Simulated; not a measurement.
The numbers below are computed, except where a source is named.
Ionisation ladder of osmium, from Os66+ to Os75+. Each ion is in the ground configuration listed by NIST, and IE = E(next ion) - E(this ion), with E = 0 for the bare nucleus. Code: a radial shooting solver on a logarithmic mesh with Libxc functionals. Model: scalar-relativistic Kohn-Sham, LDA (Slater exchange, VWN5 correlation), spin-polarised, spherical densities, finite nucleus; open shells are filled with parallel spins first (spin-orbit coupling, left out, can overturn this in heavy ions); Fermi nuclear charge, rms radius 5.4126 fm.

species,configuration,E (hartree),"IE, Delta-SCF (eV)",-e(HOMO) (eV),HOMO,"IE, NIST (eV)",kind,error (eV)
Os66+,[Ne],-11720.8802,17019.0,16856.0,2p,16560,theory,+459.0
Os67+,[He] 2s2 2p5,-11095.4445,17359.0,17197.1,2p down,16900,theory,+459.0
Os68+,[He] 2s2 2p4,-10457.5120,17692.7,17534.6,2p down,17270,theory,+422.7
Os69+,[He] 2s2 2p3,-9807.3179,18143.8,17974.4,2p up,17620,theory,+523.8
Os70+,[He] 2s2 2p2,-9140.5441,18493.7,18325.3,2p up,19600,theory,-1106.3
Os71+,[He] 2s2 2p1,-8460.9148,18836.7,18672.4,2p up,20030,theory,-1193.3
Os72+,[He] 2s2,-7768.6771,20606,20477,2s,20570,theory,+35.7
Os73+,[He] 2s1,-7011.4322,20950,20820,2s up,20920.6,theory,+29.4
Os74+,[He],-6241.5346,84188,83666,1s,83976.2,theory,+211.6
Os75+,1s1,-3147.6906,85653,85128,1s up,85614.4,theory,+38.6

Reference values: NIST Atomic Spectra Database (exp. = measured, semi-emp. = semi-empirical, theory = theoretical value adopted there). The ionisation energy per charge of the ion left behind rises most, in proportion, at Os74+ ([He]), from 283.11 to 1122.5 eV. Open shells are spherical and high-spin; term and fine-structure splittings are not resolved. Spin-orbit splitting is averaged out at the scalar-relativistic level.

Timing: 10 timed runs behind this took 0.02 to 0.08 s of wall time each (median 0.05 s), on one thread (processor not recorded).
